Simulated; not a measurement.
MoO(NMe2)3 (C6H18MoN3O), 29 atoms. Hardware: 2 threads of AMD EPYC 7R13 on a shared host and a share (18 GiB) of an NVIDIA H100 80GB HBM3.

In the def2 sets Mo takes a core potential; there is no spin–orbit coupling. Correlated methods freeze 10 core orbitals; core or outer-core shells of Mo are correlated, in sets that lack core-valence functions. Single mean-field runs in def2-TZVP are fitted with def2-universal-jkfit.

How many basis functions does each of these runs have, and roughly what does it cost? MP2/def2-TZVP, charge 0 doublet, energy, from earlier orbitals; PBE0-D4/def2-TZVP, charge 1 triplet at the geometry of the charge 0 doublet, energy; PBE-D4/def2-TZVP, charge 1 singlet, energy, from earlier orbitals; PBE-D4/def2-SVP, charge 0 doublet, energy, from earlier orbitals; LC-ωPBE/def2-TZVP, charge 1 singlet at the geometry of the charge 0 doublet, energy, from earlier orbitals; PBE0-D4/def2-TZVP, charge 1 singlet at the geometry of the charge 0 doublet, energy; PBE0-D4/def2-TZVP, charge -1 singlet at the geometry of the charge 0 doublet, energy; LC-ωPBE/def2-TZVP, charge 0 doublet, energy, from earlier orbitals; PBE-D4/def2-SVP, charge 0 doublet, energy with a search over starts; PBE0-D4/def2-SVP, charge 0 doublet, energy, from earlier orbitals; r2SCAN-D4/def2-SVP, charge 0 doublet, relaxation, 14 steps; PBE-D4/def2-TZVP, charge -1 singlet, energy, from earlier orbitals.

Other jobs shared the machine, so times can vary by a factor of up to 3.

```csv
run,functions,fitting or Cholesky vectors,wall time,peak host memory (GiB)
"PBE-D4/def2-TZVP, charge -1 singlet, energy, from earlier orbitals",458,1337,2.7 s,0.82
"PBE0-D4/def2-TZVP, charge -1 singlet at the geometry of the charge 0 doublet, energy",458,1337,3 s,0.85
"PBE0-D4/def2-TZVP, charge 1 singlet at the geometry of the charge 0 doublet, energy",458,1337,3.5 s,0.85
"PBE-D4/def2-TZVP, charge 1 singlet, energy, from earlier orbitals",458,1337,3.7 s,0.82
"LC-ωPBE/def2-TZVP, charge 1 singlet at the geometry of the charge 0 doublet, energy, from earlier orbitals",458,1337,4.1 s,0.83
"PBE-D4/def2-SVP, charge 0 doublet, energy, from earlier orbitals",261,2954,5 s,0.95
"MP2/def2-TZVP, charge 0 doublet, energy, from earlier orbitals",458,3245,7 s,0.94
"PBE0-D4/def2-TZVP, charge 1 triplet at the geometry of the charge 0 doublet, energy",458,1337,7 s,1
"LC-ωPBE/def2-TZVP, charge 0 doublet, energy, from earlier orbitals",458,1337,7.5 s,0.91
"PBE-D4/def2-SVP, charge 0 doublet, energy with a search over starts",261,2954,8 s,0.95
"PBE0-D4/def2-SVP, charge 0 doublet, energy, from earlier orbitals",261,2993,11 s,0.96
"r2SCAN-D4/def2-SVP, charge 0 doublet, relaxation, 14 steps",261,2954,1.7 min,0.97
```
